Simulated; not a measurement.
Starting geometry of a relaxation: WF5(OH), multiplicity 3.

```xyz
8

W     -0.1344     0.2740    -0.0605
F     -0.9282     1.9130    -0.4312
F      1.2948     1.2381     0.7357
F      0.7043     0.3661    -1.6969
F     -1.0113     0.2444     1.5801
F     -1.5851    -0.5338    -0.8615
O      0.6434    -1.2878     0.2849
H      1.0166    -2.2139     0.4494
```
Charge 0, spin multiplicity 3.

Level of theory: B3LYP (VWN5)/def2-TZVP with def2 ECPs, unrestricted as run.

After 22 energy evaluations the energy has fallen by 48.4 kcal/mol and the intended bonds are there, in a shape that is six-coordinate with largest angles of 178° and 177°, trans F/F, F/F, F/O. The end point (Cs): minimum.

Final distances W1–F2 1.860 Å, W1–F3 1.918 Å, W1–F4 1.850 Å, W1–F5 1.850 Å, W1–F6 1.898 Å, W1–O7 2.279 Å; angles at W1 76, 76, 83, 89, 89, 89, 91, 91, 93, 94, 104, 104, 152, 177, 178°.

At this level the state lies 80.2 kcal/mol above the end found at multiplicity 1. At the end point <S²> = 2.00. Spin–orbit coupling is left out, which matters for heavy atoms. Bonds are judged by distance (1.2 times the sum of covalent radii, 1.32 for bridging hydrogen, 1.5 where pieces are held stiffly; atoms across a flat four-ring of two O, N, S or halogen bridges, and doubly bridged s-block atoms, are not joined).
